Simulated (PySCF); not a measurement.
**Finite-field polarisability of Te⁻ (tellurium, charge -1)**

[Kr] 4d10 5s2 5p5, 2P determinant. Calculation: PySCF 2.14, in aug-cc-pVDZ-PP with ECP28MDF; scalar relativity through the core potential. Frozen: 4s2 4p6 4d10. Energy changes in a uniform field (μhartree):

```
axis  F (au)        HF       MP2      CCSD   CCSD(T)
   x   0.002  -104.011  -106.546  -107.875  -108.511
   x   0.004  -416.190  -426.357  -431.691  -434.240
   y  0.0017  -103.214  -108.700  -110.923  -112.558
   y  0.0034  -413.062  -435.007  -443.929  -450.470
```

By symmetry the remaining axis equals y.

Derive α along x at CCSD(T) from the two fields.

With ΔE = −αF²/2 − γF⁴/24, α = −(16 ΔE(F) − ΔE(2F))/(6F²) = 54.25 bohr³.

And the mean polarisability at each level?

The components xx, yy, zz at CCSD(T) are 54.25, 77.88, 77.88, the third axis being equal by symmetry to one of the two computed. Means: HF 64.94, MP2 67.90, CCSD 69.14, CCSD(T) 70.00 bohr³.

The polarisability of an anion needs two sets of diffuse s and p functions; this basis lacks them, so these values show the method and not the converged property.

A double-zeta set is small for polarisabilities.
